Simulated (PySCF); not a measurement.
**SiGe2H7ClO2**

SiGe2H7ClO2 is a small molecule, neutral, singlet. The structure, one conformer, was relaxed in the gas phase by PBE0-D3(BJ)/def2-SVP. No frequency run checks that it is a minimum.

SMILES: [SiH3][O][GeH]([Cl])[O][GeH3]

```xyz
13

Ge    0.080   -1.301    0.994
O     1.316   -0.057    0.910
Si    2.117    0.738   -0.317
O    -1.502   -0.572    0.949
Ge   -2.259    0.504   -0.269
Cl    0.328   -2.510   -0.780
H     0.243   -2.123    2.263
H     1.170    1.078   -1.424
H     3.224   -0.102   -0.861
H     2.677    1.994    0.256
H    -3.770    0.337   -0.064
H    -1.802    1.944    0.020
H    -1.813    0.052   -1.669
```
Atom numbers follow the order of the file, from 1.

Shieldings: GIAO PBE0/pcSseg-1. Shifts are against computed references at the same level: H TMS (σ 31.27 ppm), Si TMS (σ 352.0 ppm). Core levels by delta-SCF with SCAN, pcX-2 on the ionised atom and pcseg-1 elsewhere, spin-free X2C (2p3/2 is the spin-free 2p value less a third of a first-order spin-orbit splitting); from the vacuum level, for chosen atoms.

Question: Give the NMR and core-level values of the distinct atoms.

Answer: 
```json
{"atoms": "Ge1", "bonded to": "1 Cl + 2 O + 1 H", "σ (ppm)": "1323.7", "δ (ppm)": "-", "core level (eV)": "-"}
{"atoms": "O2", "bonded to": "1 Ge + 1 Si", "σ (ppm)": "268.4", "δ (ppm)": "-", "core level (eV)": "1s 537.73"}
{"atoms": "Si3", "bonded to": "1 O + 3 H", "σ (ppm)": "386.2", "δ (ppm)": "-34.2", "core level (eV)": "2p3/2 107.53"}
{"atoms": "O4", "bonded to": "2 Ge", "σ (ppm)": "270.0", "δ (ppm)": "-", "core level (eV)": "1s 537.42"}
{"atoms": "Ge5", "bonded to": "1 O + 3 H", "σ (ppm)": "1411.3", "δ (ppm)": "-", "core level (eV)": "-"}
{"atoms": "Cl6", "bonded to": "1 Ge", "σ (ppm)": "868.8", "δ (ppm)": "-", "core level (eV)": "2p3/2 205.67"}
{"atoms": "H7", "bonded to": "1 Ge", "σ (ppm)": "25.42", "δ (ppm)": "5.84", "core level (eV)": "-"}
{"atoms": "H8 H9 H10", "bonded to": "1 Si", "σ (ppm)": "26.19", "δ (ppm)": "5.08", "core level (eV)": "-"}
{"atoms": "H11 H12 H13", "bonded to": "1 Ge", "σ (ppm)": "25.95", "δ (ppm)": "5.31", "core level (eV)": "-"}
```

Values are those of this one static structure, with the three H of a rotating XH3 group averaged; atoms that internal rotation interchanges would show their mean in an NMR spectrum.

Question: Which of O2, O4 holds its core electrons tightest, and by how much against the loosest?

Answer: O2 (bonded to 1 Ge + 1 Si), by 0.31 eV over O4 (bonded to 2 Ge).

Question: By CAM-B3LYP/def2-SVPD (TDDFT singlets, Tamm-Dancoff triplets, ionisation by delta-SCF), where does absorption start, and what does vertical ionisation take?

Answer: The lowest singlet lies at 7.09 eV (f 0.008), the strongest of the first 6 at 7.64 eV (f 0.048), the lowest triplet at 6.63 eV; vertical ionisation takes 10.83 eV.

Shieldings and excitations lack spin-orbit coupling, which matters at and next to atoms heavier than Zn.

Cost: 3 timed runs behind this (inputs of 13 atoms) took 34 s to 6.6 min of wall time each, on one thread of Arm Neoverse V2. Of these: PBE0/pcSseg-1 NMR shielding, 34 s; TDDFT CAM-B3LYP/def2-SVPD, 6.6 min. Each time covers all that its run computed. The hosts were shared with other jobs.
